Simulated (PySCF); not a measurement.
An unknown is described by computed data only.

Formula: C4H12N2Si.

- 13C NMR: chemical shifts (computed TMS as zero) by class: 55.5 (1 C), 50.7 (1 C), 42.0 (1 C), 24.8 (1 C) ppm [GIAO PBE0/pcSseg-1]
- NMR, other nuclei: isotropic shieldings of nuclei other than C and H, by class: 145 (1 N), 172 (1 N), 415 (1 Si) ppm [GIAO PBE0/pcSseg-1]
- Triplet: lowest triplet excitation (Tamm–Dancoff): 5.23 eV [TDA CAM-B3LYP/def2-SVPD]
- Polarisability: 88.0 au [CAM-B3LYP/def2-SVPD]
- Dipole: 2.05 D [CAM-B3LYP/def2-SVPD]
- Rotational structure: rotational constants A, B, C: 3.195, 1.856, 1.301 GHz [GFN2-xTB]

Gas-phase values; electronic properties from PySCF, density fitting. Levels stand in brackets. Geometry: GFN2-xTB, one conformer, isolated molecule. NMR classes are plain means over equivalent atoms (diastereotopic ones count apart unless rotation or inversion swaps them), as if these changed places fast.

**Question.** Propose a structure and show how it fits.

**Answer.** Numbering: `[CH3:1][C@@H:2]1[CH2:3][CH2:4][NH:5][N:6]1[SiH3:7]`. Its formula, C4H12N2Si, gives 1 degree of unsaturation: 1 ring and 0 π bonds in the structure found. 4 carbons fall into 4 classes; from least to most shielded: ring sp3 carbon bound to nitrogen [C2] (55.5 ppm), ring sp3 carbon bound to nitrogen [C4] (50.7 ppm), ring CH2 carbon [C3] (42.0 ppm), methyl carbon [C1] (24.8 ppm). The other shieldings belong to: 145 ppm, hydrazine nitrogen [N5]; 172 ppm, hydrazine nitrogen [N6]; 415 ppm, SiH3 silicon [Si7]. The optimised geometry has point group C1 and is an asymmetric top. Structure: `C[C@@H]1CCNN1[SiH3]`. Computed isomers that give other values at the same levels: `CC(C)/C=N\N[SiH3]` (13C chemical shifts (computed TMS as zero) by class: 146.1 (1 C), 24.3 (1 C), 21.9 (2 C) ppm); `CN1CCCN1[SiH3]` (13C chemical shifts (computed TMS as zero) by class: 57.6 (1 C), 45.0 (1 C), 43.0 (1 C), 28.4 (1 C) ppm); `C[Si](N)(N)C1CC1` (13C chemical shifts (computed TMS as zero) by class: 2.3 (2 C), 1.8 (1 C), 1.4 (1 C) ppm). The assignments are read from this structure; whether some other isomer fits the data as well wasn't checked. The mirror image fits equally.

Wall-clock times with 19 atoms in the input: TDDFT CAM-B3LYP/def2-SVPD, 71 s; PBE0/pcSseg-1 NMR shielding (4 runs), 33 to 79 s each. They ran on one thread of Arm Neoverse N1 or Arm Neoverse V1 (where recorded). The times give a sense of scale, and aren't a controlled comparison. Some hosts were shared with other jobs, which can slow a run.
